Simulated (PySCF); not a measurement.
PySCF input for B(All)(F)(OH) (C3H6BFO), SMILES C=CCB(O)F, M06-2X/def2-TZVP. Geometry optimised at B3LYP-D3(BJ)/def2-SVP. The structure was generated by enumeration, and PubChem lists no compound with its InChIKey, so it may never have been made. The values are those of a single conformer.

```python
import numpy as np
from pyscf import gto, scf, dft, lo
from pyscf.data import radii
from pyscf.prop.polarizability import rks as pol

mol = gto.M(
    atom='''
    B     0.51564427    0.54599781    0.66684902
    C     0.31988286   -0.94517527    0.15536700
    C    -0.96378942   -1.12322120   -0.60073700
    C    -1.12028668   -0.94858984   -1.91941672
    H     0.39281904   -1.63791536    1.00963663
    H     1.19024182   -1.16044755   -0.49338702
    H    -1.85211208   -1.34909014    0.00339497
    H    -0.26861333   -0.72856254   -2.57302707
    H    -2.09871969   -1.04515922   -2.39736591
    F     1.38026391    0.79903875    1.65021310
    O    -0.13071573    1.59830256    0.12871850
    H    -0.73332722    1.31533431   -0.57644213
    ''',
    basis='def2-TZVP',
    charge=0,
    spin=0,
    max_memory=1600,
    verbose=4,
)
mf = dft.RKS(mol, xc='m06-2x').density_fit(auxbasis='def2-universal-jkfit')
mf.grids.level = 4
mf.conv_tol = 1e-10
mf.max_cycle = 100
mf.kernel()
mf.analyze()

# [left out here: the lines that compute and print the populations, bond orders and multipoles]
```

Program output:

```
PySCF version 2.14.0

[INPUT] verbose = 4
[INPUT] num. atoms = 12
[INPUT] num. electrons = 46
[INPUT] charge = 0
[INPUT] spin (= nelec alpha-beta = 2S) = 0
[INPUT] symmetry False subgroup None
[INPUT] Mole.unit = angstrom
[INPUT] Symbol           X                Y                Z      unit          X                Y                Z       unit  Magmom
[INPUT]  1 B      0.515644270000   0.545997810000   0.666849020000 AA    0.974426448001   1.031786325512   1.260162014235 Bohr   0.0
[INPUT]  2 C      0.319882860000  -0.945175270000   0.155367000000 AA    0.604490997343  -1.786122400012   0.293601078795 Bohr   0.0
[INPUT]  3 C     -0.963789420000  -1.123221200000  -0.600737000000 AA   -1.821298045553  -2.122580445305  -1.135228402893 Bohr   0.0
[INPUT]  4 C     -1.120286680000  -0.948589840000  -1.919416720000 AA   -2.117035006198  -1.792575002145  -3.627171919711 Bohr   0.0
[INPUT]  5 H      0.392819040000  -1.637915360000   1.009636630000 AA    0.742320402115  -3.095211445618   1.907936716029 Bohr   0.0
[INPUT]  6 H      1.190241820000  -1.160447550000  -0.493387020000 AA    2.249231061804  -2.192928051423  -0.932366341215 Bohr   0.0
[INPUT]  7 H     -1.852112080000  -1.349090140000   0.003394970000 AA   -3.499984583199  -2.549410881951   0.006415563501 Bohr   0.0
[INPUT]  8 H     -0.268613330000  -0.728562540000  -2.573027070000 AA   -0.507605627107  -1.376783665217  -4.862316473392 Bohr   0.0
[INPUT]  9 H     -2.098719690000  -1.045159220000  -2.397365910000 AA   -3.966005426332  -1.975064682364  -4.530364990269 Bohr   0.0
[INPUT] 10 F      1.380263910000   0.799038750000   1.650213100000 AA    2.608320769521   1.509964400415   3.118450806169 Bohr   0.0
[INPUT] 11 O     -0.130715730000   1.598302560000   0.128718500000 AA   -0.247016929873   3.020354102591   0.243242712165 Bohr   0.0
[INPUT] 12 H     -0.733327220000   1.315334310000  -0.576442130000 AA   -1.385787605489   2.485621608144  -1.089317752361 Bohr   0.0

nuclear repulsion = 214.670282407035
number of shells = 90
number of NR pGTOs = 324
number of NR cGTOs = 222
basis = def2-TZVP
ecp = {}


[settings echo left out]
init E= -318.659408249289
  HOMO = -0.292644824012502  LUMO = -0.0442911004703284  gap/eV = 6.75805
cycle= 1 E= -317.863914709895  delta_E= 0.795  |g|= 0.702  |ddm|= 2.49
  HOMO = -0.312596529507669  LUMO = 0.0278746774114107  gap/eV = 9.26469
cycle= 2 E= -317.855658492572  delta_E= 0.00826  |g|= 0.803  |ddm|= 0.99
  HOMO = -0.325406464115314  LUMO = 0.0224386543342255  gap/eV = 9.46535
cycle= 3 E= -317.956014868519  delta_E= -0.1  |g|= 0.0605  |ddm|= 0.523
  HOMO = -0.332846344200664  LUMO = 0.0182967925074493  gap/eV = 9.55509
cycle= 4 E= -317.95662490138  delta_E= -0.00061  |g|= 0.0349  |ddm|= 0.0617
  HOMO = -0.329292545845309  LUMO = 0.0214549037648162  gap/eV = 9.54432
cycle= 5 E= -317.956872334986  delta_E= -0.000247  |g|= 0.00762  |ddm|= 0.0248
  HOMO = -0.329034687528004  LUMO = 0.0215226504896933  gap/eV = 9.53915
cycle= 6 E= -317.956882603424  delta_E= -1.03e-05  |g|= 0.00293  |ddm|= 0.0064
  HOMO = -0.329339797565385  LUMO = 0.0213406531360896  gap/eV = 9.54250
cycle= 7 E= -317.956884500496  delta_E= -1.9e-06  |g|= 0.000596  |ddm|= 0.00221
  HOMO = -0.329315511608723  LUMO = 0.0213537655734761  gap/eV = 9.54220
cycle= 8 E= -317.95688458771  delta_E= -8.72e-08  |g|= 0.000271  |ddm|= 0.000647
  HOMO = -0.329300973052685  LUMO = 0.0213708537137158  gap/eV = 9.54227
cycle= 9 E= -317.956884602667  delta_E= -1.5e-08  |g|= 7.6e-05  |ddm|= 0.00021
  HOMO = -0.329305506319539  LUMO = 0.0213673062298412  gap/eV = 9.54229
cycle= 10 E= -317.95688460402  delta_E= -1.35e-09  |g|= 1.66e-05  |ddm|= 7.64e-05
  HOMO = -0.329306430875373  LUMO = 0.0213666851702783  gap/eV = 9.54230
cycle= 11 E= -317.956884604105  delta_E= -8.44e-11  |g|= 2.51e-06  |ddm|= 2.1e-05
  HOMO = -0.329306072117742  LUMO = 0.0213670130254116  gap/eV = 9.54230
Extra cycle  E= -317.956884604104  delta_E= 5.68e-13  |g|= 1.81e-06  |ddm|= 5.61e-06
converged SCF energy = -317.956884604104
**** SCF Summaries ****
Total Energy =                        -317.956884604104175
Nuclear Repulsion Energy =             214.670282407035188
One-electron Energy =                 -859.748014326028738
Two-electron Energy =                  327.120847314889318
Two-electron Coulomb Energy =          368.704588032512220
DFT Exchange-Correlation Energy =      -41.583740717622902
HOMO-LUMO gap [eV] =                     9.542300686654675
**** MO energy ****
MO #1   energy= -25.2364800741761  occ= 2
MO #2   energy= -19.6472010602211  occ= 2
MO #3   energy= -10.5644936611248  occ= 2
MO #4   energy= -10.5478920744202  occ= 2
MO #5   energy= -10.5376065731696  occ= 2
MO #6   energy= -7.11342630542564  occ= 2
MO #7   energy= -1.34592554234092  occ= 2
MO #8   energy= -1.1608749573655   occ= 2
MO #9   energy= -0.902757399310229 occ= 2
MO #10  energy= -0.792032171607499 occ= 2
MO #11  energy= -0.669844602731735 occ= 2
MO #12  energy= -0.651073006372355 occ= 2
[...]
pop of  2 C 2s            0.99635
pop of  2 C 3s            0.00299
pop of  2 C 4s            0.00029
pop of  2 C 5s            0.00008
pop of  2 C 2px           1.04420
pop of  2 C 2py           0.96121
pop of  2 C 2pz           1.06053
pop of  2 C 3px           0.00306
pop of  2 C 3py           0.00433
pop of  2 C 3pz           0.00401
pop of  2 C 4px           0.00030
pop of  2 C 4py           0.00036
pop of  2 C 4pz           0.00061
pop of  2 C 3dxy          0.00044
pop of  2 C 3dyz          0.00125
pop of  2 C 3dz^2         0.00172
pop of  2 C 3dxz          0.00086
pop of  2 C 3dx2-y2       0.00108
pop of  2 C 4dxy          0.00010
pop of  2 C 4dyz          0.00010
pop of  2 C 4dz^2         0.00019
pop of  2 C 4dxz          0.00051
pop of  2 C 4dx2-y2       0.00010
pop of  2 C 4f-3          0.00015
pop of  2 C 4f-2          0.00011
pop of  2 C 4f-1          0.00012
pop of  2 C 4f+0          0.00078
pop of  2 C 4f+1          0.00026
pop of  2 C 4f+2          0.00039
pop of  2 C 4f+3          0.00019
pop of  3 C 1s            1.99995
pop of  3 C 2s            1.02627
pop of  3 C 3s            0.00319
pop of  3 C 4s            0.00058
pop of  3 C 5s            0.00007
pop of  3 C 2px           1.11428
pop of  3 C 2py           1.04636
pop of  3 C 2pz           1.06975
pop of  3 C 3px           0.00311
pop of  3 C 3py           0.00566
pop of  3 C 3pz           0.00528
pop of  3 C 4px           0.00024
pop of  3 C 4py           0.00055
pop of  3 C 4pz           0.00084
pop of  3 C 3dxy          0.00024
pop of  3 C 3dyz          0.00103
pop of  3 C 3dz^2         0.00209
pop of  3 C 3dxz          0.00090
pop of  3 C 3dx2-y2       0.00150
pop of  3 C 4dxy          0.00003
pop of  3 C 4dyz          0.00006
pop of  3 C 4dz^2         0.00007
pop of  3 C 4dxz          0.00050
pop of  3 C 4dx2-y2       0.00006
pop of  3 C 4f-3          0.00012
pop of  3 C 4f-2          0.00009
pop of  3 C 4f-1          0.00013
pop of  3 C 4f+0          0.00072
pop of  3 C 4f+1          0.00026
pop of  3 C 4f+2          0.00050
pop of  3 C 4f+3          0.00025
pop of  4 H 1s            0.85923
pop of  4 H 2s            0.00422
pop of  4 H 3s            0.00238
pop of  4 H 2px           0.00005
pop of  4 H 2py           0.00030
pop of  4 H 2pz           0.00039
pop of  5 H 1s            0.85706
pop of  5 H 2s            0.00378
pop of  5 H 3s            0.00230
pop of  5 H 2px           0.00041
pop of  5 H 2py           0.00015
pop of  5 H 2pz           0.00021
pop of  6 H 1s            0.87668
pop of  6 H 2s            0.00481
pop of  6 H 3s            0.00262
pop of  6 H 2px           0.00056
pop of  6 H 2py           0.00017
pop of  6 H 2pz           0.00026
pop of  7 H 1s            0.87848
pop of  7 H 2s            0.00449
pop of  7 H 3s            0.00251
pop of  7 H 2px           0.00046
pop of  7 H 2py           0.00017
pop of  7 H 2pz           0.00035
pop of  8 H 1s            0.86795
pop of  8 H 2s            0.00501
pop of  8 H 3s            0.00260
pop of  8 H 2px           0.00062
pop of  8 H 2py           0.00015
pop of  8 H 2pz           0.00019
pop of  9 F 1s            1.99999
pop of  9 F 2s            1.76898
pop of  9 F 3s            0.00289
pop of  9 F 4s            0.00074
pop of  9 F 5s            0.00002
pop of  9 F 2px           1.81381
pop of  9 F 2py           1.92488
pop of  9 F 2pz           1.79497
pop of  9 F 3px           0.00087
pop of  9 F 3py           0.00406
pop of  9 F 3pz           0.00065
pop of  9 F 4px           0.00053
pop of  9 F 4py           0.00035
pop of  9 F 4pz           0.00055
pop of  9 F 3dxy          0.00075
pop of  9 F 3dyz          0.00091
pop of  9 F 3dz^2         0.00176
pop of  9 F 3dxz          0.00339
pop of  9 F 3dx2-y2       0.00110
pop of  9 F 4dxy          0.00009
pop of  9 F 4dyz          0.00010
pop of  9 F 4dz^2         0.00019
pop of  9 F 4dxz          0.00048
pop of  9 F 4dx2-y2       0.00013
pop of  9 F 4f-3          0.00003
pop of  9 F 4f-2          0.00006
pop of  9 F 4f-1          0.00003
pop of  9 F 4f+0          0.00004
pop of  9 F 4f+1          0.00015
pop of  9 F 4f+2          0.00011
pop of  9 F 4f+3          0.00003
pop of  10 O 1s           1.99998
pop of  10 O 2s           1.56459
pop of  10 O 3s           0.00312
pop of  10 O 4s           0.00095
pop of  10 O 5s           0.00003
pop of  10 O 2px          1.59597
pop of  10 O 2py          1.75814
pop of  10 O 2pz          1.56758
pop of  10 O 3px          0.00371
pop of  10 O 3py          0.00293
pop of  10 O 3pz          0.00404
pop of  10 O 4px          0.00048
pop of  10 O 4py          0.00070
pop of  10 O 4pz          0.00052
pop of  10 O 3dxy         0.00353
pop of  10 O 3dyz         0.00337
pop of  10 O 3dz^2        0.00098
pop of  10 O 3dxz         0.00220
pop of  10 O 3dx2-y2      0.00225
pop of  10 O 4dxy         0.00022
pop of  10 O 4dyz         0.00019
pop of  10 O 4dz^2        0.00007
pop of  10 O 4dxz         0.00020
pop of  10 O 4dx2-y2      0.00018
pop of  10 O 4f-3         0.00003
pop of  10 O 4f-2         0.00043
pop of  10 O 4f-1         0.00002
pop of  10 O 4f+0         0.00011
pop of  10 O 4f+1         0.00033
pop of  10 O 4f+2         0.00023
pop of  10 O 4f+3         0.00014
pop of  11 H 1s           0.62261
pop of  11 H 2s           0.00725
pop of  11 H 3s           0.00560
pop of  11 H 2px          0.00127
pop of  11 H 2py          0.00116
pop of  11 H 2pz          0.00122
 [note: PySCF takes these on meta-Lowdin orbitals]
 ** Mulliken atomic charges  **
charge of    0B =      0.58994
charge of    1C =     -0.36112
charge of    2C =     -0.08660
charge of    3C =     -0.28468
charge of    4H =      0.13344
charge of    5H =      0.13610
charge of    6H =      0.11489
charge of    7H =      0.11354
charge of    8H =      0.12347
charge of    9F =     -0.32261
charge of   10O =     -0.51723
charge of   11H =      0.36088
Dipole moment(X, Y, Z, Debye): -1.27628, -1.62636, -1.58681
Mulliken charges [ 0.4238 -0.3786 -0.1368 -0.3415  0.1605  0.1675  0.1498  0.1453  0.1448
 -0.2785 -0.4046  0.3484] spin [0. 0. 0. 0. 0. 0. 0. 0. 0. 0. 0. 0.]
lowdin charges [-0.8764 -0.205  -0.1954 -0.2284  0.1712  0.181   0.1493  0.1275  0.1263
  0.314   0.2144  0.2214] spin [0. 0. 0. 0. 0. 0. 0. 0. 0. 0. 0. 0.]
meta_lowdin charges [ 0.5899 -0.3611 -0.0866 -0.2847  0.1334  0.1361  0.1149  0.1135  0.1235
 -0.3226 -0.5172  0.3609] spin [0. 0. 0. 0. 0. 0. 0. 0. 0. 0. 0. 0.]
IAO charges [ 0.6796 -0.4651 -0.1171 -0.3396  0.1641  0.1655  0.1451  0.1417  0.1528
 -0.3484 -0.5591  0.3805] spin [0. 0. 0. 0. 0. 0. 0. 0. 0. 0. 0. 0.]
bond order B1-C2: Mayer 1.000, Wiberg (Lowdin) 1.171
bond order B1-C3: Mayer 0.025, Wiberg (Lowdin) 0.204
bond order C2-C3: Mayer 0.938, Wiberg (Lowdin) 1.221
bond order C2-C4: Mayer 0.002, Wiberg (Lowdin) 0.221
bond order C3-C4: Mayer 1.863, Wiberg (Lowdin) 2.162
bond order B1-H5: Mayer 0.010, Wiberg (Lowdin) 0.115
bond order C2-H5: Mayer 0.958, Wiberg (Lowdin) 0.801
bond order B1-H6: Mayer 0.015, Wiberg (Lowdin) 0.128
bond order C2-H6: Mayer 0.940, Wiberg (Lowdin) 0.783
bond order C3-H7: Mayer 0.958, Wiberg (Lowdin) 0.825
bond order C4-H7: Mayer -0.002, Wiberg (Lowdin) 0.112
bond order C3-H8: Mayer -0.020, Wiberg (Lowdin) 0.112
bond order C4-H8: Mayer 0.971, Wiberg (Lowdin) 0.888
bond order C3-H9: Mayer -0.010, Wiberg (Lowdin) 0.118
bond order C4-H9: Mayer 0.970, Wiberg (Lowdin) 0.894
bond order B1-F10: Mayer 1.125, Wiberg (Lowdin) 2.043
bond order B1-O11: Mayer 1.391, Wiberg (Lowdin) 2.046
bond order C2-O11: Mayer -0.021, Wiberg (Lowdin) 0.101
bond order B1-H12: Mayer 0.023, Wiberg (Lowdin) 0.154
bond order O11-H12: Mayer 0.848, Wiberg (Lowdin) 0.914
dipole / D [-1.2763 -1.6264 -1.5868] traceless quadrupole (Buckingham) / D A [[ 3.2875 -1.9963 -2.7661]
 [-1.9963 -5.097  -4.8163]
 [-2.7661 -4.8163  1.8095]]
ESP charges [ 0.6867 -0.5141  0.0676 -0.5743  0.1559  0.1681  0.1097  0.2254  0.2017
 -0.3003 -0.5985  0.3721]
Isotropic polarizability 52.0066055403
Polarizability anisotropy 12.5476954071
 [note: both in bohr^3; PySCF takes this anisotropy from the diagonal elements alone, so it depends on the axes. The off-diagonal elements are not small here (xz = 8.76), and the true, rotationally invariant anisotropy is larger]
```

Self-consistency was reached.
